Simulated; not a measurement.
The protactinium ion Pa32+, 59 electrons, occupied as [Kr] 4d10 4f13. Calculated with a radial shooting solver on a logarithmic mesh with Libxc functionals: Dirac Kohn-Sham, Slater X-alpha with alpha = 0.631, spin-unpolarised, spherical densities, finite nucleus; open shells are shared between the two j in proportion to 2j + 1; Fermi nuclear charge, rms radius 5.6995 fm.

X-ray form factor f0, the Fourier transform of the density (f0(0) = 59):

| sin(theta)/lambda (1/angstrom) | f0 (electrons) |
|---|---|
| 0.05 | 58.913 |
| 0.1 | 58.655 |
| 0.15 | 58.227 |
| 0.2 | 57.637 |
| 0.25 | 56.890 |
| 0.3 | 55.997 |
| 0.4 | 53.818 |
| 0.5 | 51.201 |
| 0.6 | 48.262 |
| 0.8 | 41.897 |
| 1 | 35.593 |
| 1.25 | 28.722 |
| 1.5 | 23.458 |
| 2 | 17.254 |

Run time: the run behind this took 0.15 s on one thread (processor not recorded).
